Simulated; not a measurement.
The gadolinium ion Gd13+, configuration [Kr] 4d10 4f5. Calculated with a radial shooting solver on a logarithmic mesh with Libxc functionals: scalar-relativistic Kohn-Sham, PBE, spin-unpolarised, spherical densities, point nucleus.

X-ray form factor f0, the Fourier transform of the density (f0(0) = 51):

sin(theta)/lambda (1/angstrom)  f0 (electrons)
0.05                                    50.792
0.1                                     50.178
0.15                                    49.183
0.2                                     47.850
0.25                                    46.232
0.3                                     44.390
0.4                                     40.285
0.5                                     36.014
0.6                                     31.956
0.8                                     25.301
1                                       20.836
1.25                                    17.459
1.5                                     15.238
2                                       11.587

Time and hardware: the calculation behind this took 0.13 s on one thread (processor not recorded).
